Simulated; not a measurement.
Consider the substitution at a C–C bond: `CC#CCCC` + `[OH][Ti]([OH])([F])[F]` → `C[O][Ti]([OH])([F])[F]` + `C#CCCC`.

Computed with an electronic-structure code on PBE0-D4/def2-TZVP structures; ΔE is electronic, products minus reactants. CBS: MP2 limit from def2 TZ/QZ plus the TZ coupled-cluster correction, frozen cores. DFT in def2-TZVPP. B3LYP here is the variant with VWN-RPA as its local correlation; programs differ in this. For Ti outer-core shells are correlated without core-valence functions, which leaves a few kJ/mol of doubt a bond. Scalar relativity is left out up to krypton. Each species was taken in one conformer, which may not be the lowest.

`CC#CCCC`:

```xyz
16

C     2.481   -1.859   -0.287
C     1.544   -0.760   -0.417
C     0.769    0.153   -0.532
C    -0.180    1.251   -0.643
C    -1.171    1.314    0.523
C    -2.051    0.082    0.622
H     2.058   -2.668    0.314
H     2.742   -2.271   -1.266
H     3.407   -1.534    0.195
H     0.371    2.195   -0.707
H    -0.733    1.153   -1.584
H    -1.789    2.208    0.396
H    -0.611    1.447    1.453
H    -2.742    0.156    1.465
H    -2.646   -0.050   -0.287
H    -1.447   -0.818    0.756
```

`[OH][Ti]([OH])([F])[F]`:

Cartesian coordinates in Å:
```
O -1.251 -0.525 -0.923
Ti 0.216 -0.133 0.001
O -0.102 1.359 0.915
F 0.640 -1.451 1.088
F 1.594 0.075 -1.074
H -1.502 -1.224 -1.529
H 0.405 1.901 1.521
```

`C[O][Ti]([OH])([F])[F]`:

Z-matrix (Å, degrees):
```
C
O 1 1.393
H 1 1.094 2 109.8
H 1 1.093 2 110.0 3 119.9
H 1 1.093 2 110.0 3 -119.9
Ti 2 1.744 1 170.6 3 -179.0
F 6 1.766 2 109.2 1 -59.1
O 6 1.784 2 110.2 1 -179.5
F 6 1.766 2 109.2 1 60.2
H 8 0.957 6 135.4 2 -0.0
```

`C#CCCC`:

Cartesian coordinates in Å:
```
C 1.819 2.028 -1.301
C 0.873 1.428 -0.871
C -0.252 0.678 -0.340
C 0.160 -0.634 0.327
C -1.034 -1.396 0.872
H 2.655 2.564 -1.685
H -0.960 0.471 -1.151
H -0.791 1.303 0.382
H 0.869 -0.415 1.130
H 0.700 -1.246 -0.402
H -0.726 -2.330 1.345
H -1.572 -0.806 1.620
H -1.742 -1.644 0.076
```

(1) Is it downhill or uphill in electronic energy at CCSD(T)/CBS, and by how much? (Best estimate.)

(2) What do these levels give: PBE-D4, B3LYP-D4, ωB97X-V, ωB97M-V, r2SCAN, PBE0, B3LYP, HF/def2-TZVPP, CCSD/def2-TZVPP, HF/def2-QZVPP, SCS-MP2/def2-QZVPP, CCSD/CBS(def2)? (Estimate.)

Largest T1 diagnostic among the species: 0.023, so the coupled-cluster value is less sure than usual.

## Answers

(1) Computed: Uphill: ΔE = +0.58 eV.

(2) The calculation gave: PBE-D4 0.63, B3LYP-D4 0.57, ωB97X-V 0.60, ωB97M-V 0.62, r2SCAN 0.62, PBE0 0.65, B3LYP 0.55, HF/def2-TZVPP 0.52, CCSD/def2-TZVPP 0.57, HF/def2-QZVPP 0.52, SCS-MP2/def2-QZVPP 0.59, CCSD/CBS(def2) 0.60 eV.

In def2-TZVPP, CCSD(T) changes the Hartree–Fock value by +0.04 eV (the triples alone add −0.02 eV) and MP2 changes it by +0.11 eV.

Wall times of runs on species here (7 to 16 atoms): PBE0-D4/def2-TZVPP single point (4 runs), 1.9 to 6 s each on 2 to 4 threads, plus one NVIDIA H100 GPU for 2 of the runs; wB97X-V/def2-TZVPP single point (4 runs), 3 to 9 s each on 2 to 4 threads, plus one NVIDIA H100 GPU for 2 of the runs; wB97M-V/def2-TZVPP single point (4 runs), 3.4 to 13 s each on 2 to 4 threads, plus one NVIDIA H100 GPU for 2 of the runs; PBE0-D4/def2-TZVP vibrational analysis (3 runs), 31 s to 2.6 min each on 2 to 4 threads, plus one NVIDIA H100 GPU for 2 of the runs. They ran on AMD EPYC 7R13 or Arm Neoverse V1. The hosts and some GPUs were shared with other jobs. The program was a development build.
